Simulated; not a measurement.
A set of 12 reactions (ligand exchange), with CCSD(T)/CBS values in kJ/mol:

| reaction | ΔE |
| --- | --- |
| `C#C[BH][ZnH]` + `CNC` → `C[N](C)[ZnH]` + `BC#C` | -28.2 |
| `F[SiH2][GeH2][SiH3]` + H₂S → `[SiH3][GeH2][SH]` + `F[SiH3]` | -27.9 |
| `[F][Sn][SH]` + CH₃SH → `C[S][Sn][F]` + H₂S | -1.3 |
| `C[SiH](O)[SiH2]O` + CH₃OH → `CO[SiH](C)O` + `O[SiH3]` | -129.2 |
| `BBC(F)C=C` + `[OH][AlH2]` → `BB[O][AlH2]` + `C=CCF` | -120.4 |
| `C[CH2][Sn][CH3]` + HCl → `C[CH2][Sn][Cl]` + CH₄ | -174.0 |
| `[CH3][AlH][SH]` + `C[SiH2]O` → `[CH3][AlH][O][SiH2]C` + H₂S | -43.6 |
| `C[CH2][AlH][SH]` + HBr → `[SH][AlH][Br]` + `CC` | -177.7 |
| `F[SiH2][SeH]` + H₂S → `S[SiH2][SeH]` + H–F | 74.2 |
| `O[SiH2]B(F)F` + `C[SeH]` → `C[Se]B(F)F` + `O[SiH3]` | -84.9 |
| `[OH][In]([OH])[Cl]` + H₂S → `[OH][In]([OH])[SH]` + HCl | 20.6 |
| `[CH3][Zn][PH2]` + NH₃ → `[CH3][Zn][NH2]` + PH₃ | 35.7 |

Calculated with an electronic-structure code (gas phase, PBE0-D4/def2-TZVP geometries, no zero-point term in ΔE). CCSD(T)/CBS is the MP2 limit (def2-TZVPP, def2-QZVPP) plus CCSD(T) − MP2 in def2-TZVPP, frozen cores. This one scheme is used for every species. DFT in def2-TZVPP. B3LYP here is the variant with VWN-RPA as its local correlation; programs differ in this. Elements past krypton have def2 core potentials. For Br, Ge, In, Se, Sn outer-core shells are correlated without core-valence functions, which leaves a few kJ/mol of doubt a bond. Scalar relativity is left out up to krypton. One conformer a species, not always the lowest.

Problem. Give the mean, mean absolute and largest difference (level minus CCSD(T)/CBS, kJ/mol) for: r2SCAN-D4, PBE0-D4, ωB97X-V, ωB97M-V, B2PLYP, r2SCAN, PBE0, B3LYP, MP2/def2-TZVPP, SCS-MP2/def2-TZVPP, CCSD/def2-TZVPP, MP2/def2-QZVPP, HF/CBS(def2), MP2/CBS(def2). (Best estimate.)

Solution. Computed: 
```tsv
level	mean	mean absolute	largest
r2SCAN-D4	1.2	3.1	-8.8
PBE0-D4	4.3	6.5	17.3
ωB97X-V	1.5	3.0	6.1
ωB97M-V	1.3	2.5	5.8
B2PLYP	-1.5	4.1	10.2
r2SCAN	1.2	3.3	-9.4
PBE0	4.5	6.0	15.8
B3LYP	0.5	5.4	14.2
MP2/def2-TZVPP	-3.5	4.5	-9.1
SCS-MP2/def2-TZVPP	-3.7	5.5	-11.1
CCSD/def2-TZVPP	-0.1	3.6	7.4
MP2/def2-QZVPP	-3.8	4.3	-9.6
HF/CBS(def2)	-5.6	15.7	-34.1
MP2/CBS(def2)	-3.8	4.7	-9.1
```

The largest T1 diagnostic in the set is 0.016, for `[F][Sn][SH]` (customary mark 0.02).

CCSD(T)/CBS is a level of theory with its own doubt, and the functionals carry their triple-zeta basis error, so these figures describe this set and don't rank the functionals.

Wall times of runs on species here (2 to 14 atoms): PBE0-D4/def2-TZVPP single point (42 runs), 0.15 to 13 s each on 2 to 4 threads, plus one NVIDIA H100 GPU for one of the runs; B97M-V/def2-TZVPP single point (36 runs), 0.45 to 26 s each on 2 to 4 threads; CCSD(T)/def2-TZVPP single point (38 runs), 0.25 s to 4.4 min each on 2 to 4 threads, plus one NVIDIA H100 GPU for 3 of the runs; PBE0-D4/def2-TZVP vibrational analysis (35 runs), 1.2 s to 6.4 min each on 2 to 4 threads. They ran on various AMD EPYC, Arm Neoverse and Intel Xeon processors (where recorded). Some hosts and some GPUs were shared, and the program was a development build.
